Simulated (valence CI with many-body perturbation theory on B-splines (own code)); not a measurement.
Values are calculated unless marked as measured or tabulated.
# Sensitivity of CI+MBPT for Mt96+

Level of theory: configuration interaction combined with many-body perturbation theory (CI+MBPT): three valence electrons over a frozen Dirac-Fock core [Ne], a basis of 6 s, 6 p, 5 d, 3 f, 1 g functions for each j, with the one-electron correlation potential Σ1, the two-electron term Σ2, the three-electron term Σ3, Breit, model QED; selected CI, second order for the rest, scaled by the run's own slope (own B-spline code, finite nucleus).

No measured spectrum was set against this ion. As an estimate, large intervals hold to a few tenths of a per cent, small ones and those within an open d or f shell to about a per cent.

The reference run has the lowest level (3s^2 3p1/2) J=1/2 and an ionisation energy of 18166.8 eV. Its largest variational space holds 2886 state functions.

Levels are named by their leading jj configuration (3d3/2^4 stands for four electrons in 3d with j = 3/2), which in mixed levels can hold well under half, so a name can repeat and another be missing. Letters in brackets count levels of one name in rising energy.

Changed runs:
A. Breit term on → off; QED terms on → off
B. natural orbitals for correlation on → off
C. scale of Σ2 1 → 0.8
D. Davidson iteration limit 60 → 2 (bad on purpose)

Excitation energies of the reference run in cm⁻¹, and shifts in cm⁻¹:

| Level | Reference | A | B | C | D |
| --- | --- | --- | --- | --- | --- |
| (3s 3p1/2^2) J=1/2 | 2579170 | -20660 | -251 | +290 | 0 |
| (3s^2 3p3/2) J=3/2 | 20922500 | +232657 | -2481 | -487 | 0 |
| (3s 3p1/2 3p3/2) J=3/2 [a] | 23048500 | +219528 | -3668 | -863 | 0 |
| (3s 3p1/2 3p3/2) J=5/2 | 23301000 | +244085 | -3501 | -460 | 0 |
| (3s 3p1/2 3p3/2) J=3/2 [b] | 23481300 | +246765 | -3194 | -264 | 0 |
| (3s 3p1/2 3p3/2) J=1/2 | 23704700 | +219008 | -2877 | +429 | 0 |
| (3s^2 3d3/2) J=3/2 | 24132600 | +267508 | -2020 | +1043 | 0 |
| (3s 3p1/2 3d3/2) J=3/2 [a] | 25800000 | +262758 | -4139 | -534 | 0 |
| (3s 3p1/2 3d3/2) J=5/2 | 26075100 | +293124 | -3889 | -95 | 0 |
| (3p1/2^2 3p3/2) J=3/2 | 26114600 | +230056 | -3468 | +269 | 0 |
| (3s 3p1/2 3d3/2) J=1/2 | 26482600 | +261867 | -2982 | +838 | 0 |
| (3s 3p1/2 3d3/2) J=3/2 [b] | 26690700 | +253539 | -2688 | +1236 | 0 |
| Ionisation energy (eV) | 18166.8 | +52.3 | -0.8 | -0.052 | 0 |

Run D: The Davidson iterations stopped at their limit.

Time and hardware: 4 timed runs behind this (1 unconverged or failed) lasted 8.7 to 9.3 s of wall time each, on one thread of Arm Neoverse V1. The hosts were shared, so the times are rough.
